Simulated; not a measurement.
All-electron atom: H in 1s1. Calculated with a radial shooting solver on a logarithmic mesh with Libxc functionals: Dirac Kohn-Sham, AM05, spin-unpolarised, spherical densities, finite nucleus; Gaussian nuclear charge, rms radius 0.8783 fm.

Normalised radial functions P(r) = r R(r) (large component), r in bohr:

r,1s1/2
0.05023,0.0895
0.05848,0.1034
0.06862,0.1201
0.07989,0.1382
0.093,0.1588
0.1091,0.1834
0.1271,0.2097
0.1491,0.2407
0.1736,0.2734
0.2021,0.3093
0.2371,0.3505
0.2761,0.3924
0.3214,0.4366
0.3771,0.4847
0.4391,0.5305
0.5111,0.5751
0.5998,0.6183
0.6983,0.6536
0.8195,0.6816
0.954,0.6968
1.111,0.6982
1.303,0.6827
1.517,0.6505
1.766,0.6014
2.073,0.5335
2.413,0.4573
2.809,0.3747
3.297,0.2875
3.838,0.2106
4.504,0.1411
5.243,0.0891
6.104,0.0515

1s1/2: eigenvalue -6.329 eV, 0 radial nodes, <r> = 1.65 bohr, 90 % of the charge inside 2.99 bohr.

Time and hardware: the run behind this needed 0.04 s on one thread of Arm Neoverse N1. The host was shared, so the time is rough.
